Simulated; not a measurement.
def2 core potentials replace the inner electrons of Bi.

Z-matrix (Å, degrees):
```
O
Bi 1 2.1768
Bi 1 2.1772 2 116.57
Bi 1 2.1774 2 116.54 3 143.86
O 4 2.2823 1 92.28 2 -71.85
Bi 5 2.2141 4 119.05 1 72.59
O 6 2.2149 5 89.36 4 -70.15
Bi 7 2.2131 6 113.33 5 -77.03
O 8 2.2141 7 89.44 6 77.02
Bi 9 2.2146 8 113.34 7 -77.04
O 10 2.3897 9 72.43 8 5.29
H 11 0.9806 10 116.30 9 -132.63
O 3 2.4525 1 72.84 2 140.78
H 13 0.9799 3 110.60 1 112.67
O 14 2.4468 13 103.19 3 -78.37
C 15 1.2642 14 91.16 13 102.59
O 16 1.2598 15 129.21 14 -31.63
C 16 1.5583 17 116.33 15 178.46
F 18 1.3404 16 112.12 17 13.73
F 18 1.3483 19 108.47 16 -122.47
F 18 1.3506 19 108.61 20 -117.54
O 4 2.4539 1 72.82 2 -3.12
H 22 0.9799 4 110.61 1 112.71
O 23 2.4480 22 103.14 4 -78.40
C 24 1.2643 23 91.13 22 102.60
O 25 1.2597 24 129.21 23 -31.58
C 25 1.5583 26 116.34 24 178.46
F 27 1.3404 25 112.12 26 13.77
F 27 1.3483 28 108.47 25 -122.48
F 27 1.3506 28 108.61 29 -117.54
O 2 2.4541 1 72.84 3 -3.14
H 31 0.9799 2 110.66 1 112.70
O 32 2.4471 31 103.16 2 -78.31
C 33 1.2642 32 91.21 31 102.51
O 34 1.2598 33 129.21 32 -31.63
C 34 1.5583 35 116.33 33 178.47
F 36 1.3404 34 112.11 35 13.73
F 36 1.3483 37 108.47 34 -122.47
F 36 1.3506 37 108.61 38 -117.54
O 10 2.4629 9 82.27 8 -71.36
C 40 1.2623 10 131.01 9 24.63
O 41 1.2602 40 129.79 10 17.72
C 41 1.5600 42 116.20 40 178.97
F 43 1.3416 41 112.13 42 8.78
F 43 1.3465 44 108.52 41 -122.53
F 43 1.3543 44 108.22 45 -117.21
O 6 2.4666 5 82.02 10 -71.70
C 47 1.2612 6 130.81 5 25.10
O 48 1.2614 47 129.76 6 18.29
C 48 1.5598 47 115.29 49 -177.63
F 50 1.3425 48 111.81 47 -26.88
F 50 1.3433 51 108.58 48 123.54
F 50 1.3567 51 108.18 52 117.18
O 6 2.4676 5 147.35 10 2.66
C 54 1.2615 6 131.17 5 50.43
O 55 1.2610 54 129.78 6 -15.40
C 55 1.5607 56 115.51 54 177.41
F 57 1.3438 55 111.64 56 23.40
F 57 1.3466 58 108.30 55 -122.47
F 57 1.3517 58 108.34 59 -117.24
```
Charge 0, multiplicity 1.

Task: Estimate the HOMO, dipole moment, LUMO, total energy, vertical electron affinity (Delta-SCF), vertical ionisation energy (Delta-SCF) and HOMO–LUMO gap that PBE-D3(BJ)/def2-SVP returns for this input.

Result: 
```yaml
HOMO: -6.93 eV
dipole_moment: 0.70 D
LUMO: -3.30 eV
total_energy: -5043.5744 Ha
vertical electron affinity (Delta-SCF): 1.68 eV
vertical ionisation energy (Delta-SCF): 8.40 eV
HOMO–LUMO gap: 3.62 eV
```
